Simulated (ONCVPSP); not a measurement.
How hard is this Lu ONCV potential?

lutetium (Lu), optimised norm-conserving Vanderbilt (ONCV), made with ONCVPSP 4.0.1 (PBE, scalar-relativistic). Core [Kr] 4d10, reference 4f14 5s2 5p6 5d1 6s1.5 6p0.5. Waves: 5s+6s: rc 1.55 bohr, ncon 3, nbas 8, qcut 6.2 1/bohr, 2 projectors; 5p+6p: rc 2.25 bohr, ncon 4, nbas 7, qcut 5 1/bohr, 2 projectors; 5d: rc 2.15 bohr, ncon 3, nbas 8, qcut 4 1/bohr, 2 projectors, debl 1 Ha; 4f: rc 1.05 bohr, ncon 5, nbas 10, qcut 18.9 1/bohr, 3 projectors, debl 0.7 Ha. Local part: polynomial inside 0.75 bohr (lpopt 5, dvloc0 2 Ha). Core correction: Teter function, fcfact 5.25, rcfact 1.15.

**Question.** For each optimised wave give the share of its norm inside rc, the residual kinetic energy above qcut (Ha) and the cutoffs (Ha) for errors of 10, 1, 0.1 and 0.01 mHa per electron.

**Answer.**

```json
{"wave": "5s", "norm inside rc": "0.844", "residual KE": "1.4e-04", "10 mHa": "12.6", "1 mHa": "16.3", "0.1 mHa": "23.5", "0.01 mHa": "102.6"}
{"wave": "6s", "norm inside rc": "0.038", "residual KE": "4.7e-05", "10 mHa": "9.1", "1 mHa": "14.4", "0.1 mHa": "18.0", "0.01 mHa": "30.8"}
{"wave": "5p", "norm inside rc": "0.940", "residual KE": "1.4e-05", "10 mHa": "7.3", "1 mHa": "9.4", "0.1 mHa": "11.1", "0.01 mHa": "13.8"}
{"wave": "6p", "norm inside rc": "0.030", "residual KE": "1.5e-06", "10 mHa": "4.6", "1 mHa": "7.0", "0.1 mHa": "9.0", "0.01 mHa": "10.9"}
{"wave": "5d", "norm inside rc": "0.392", "residual KE": "2.4e-03", "10 mHa": "6.4", "1 mHa": "10.3", "0.1 mHa": "52.0", "0.01 mHa": "90.2"}
{"wave": "d projector 2", "norm inside rc": "0.240", "residual KE": "8.8e-03", "10 mHa": "7.8", "1 mHa": "12.8", "0.1 mHa": "29.2", "0.01 mHa": "74.1"}
{"wave": "4f", "norm inside rc": "0.835", "residual KE": "4.6e-06", "10 mHa": "127.3", "1 mHa": "144.4", "0.1 mHa": "158.5", "0.01 mHa": "171.1"}
{"wave": "f projector 2", "norm inside rc": "0.005", "residual KE": "1.5e-08", "10 mHa": "74.7", "1 mHa": "104.7", "0.1 mHa": "127.7", "0.01 mHa": "145.4"}
{"wave": "f projector 3", "norm inside rc": "0.018", "residual KE": "1.2e-07", "10 mHa": "96.8", "1 mHa": "122.5", "0.1 mHa": "142.3", "0.01 mHa": "157.8"}
```

The occupied waves need 144 Ha and 159 Ha for 1 and 0.1 mHa. Rows with under 1 % of the norm inside rc give no meaningful cutoff. Note: ghosts flagged at negative energy: s at -355.0 eV, p at -35.7 eV; GHOST(+) flagged for d at 63.6 eV. A true bound ghost makes a file unfit for plane-wave use. 1 of 4 tests not solved or not reliable.

The ONCVPSP run behind this took 7.8 s of wall time on one thread (processor not recorded).
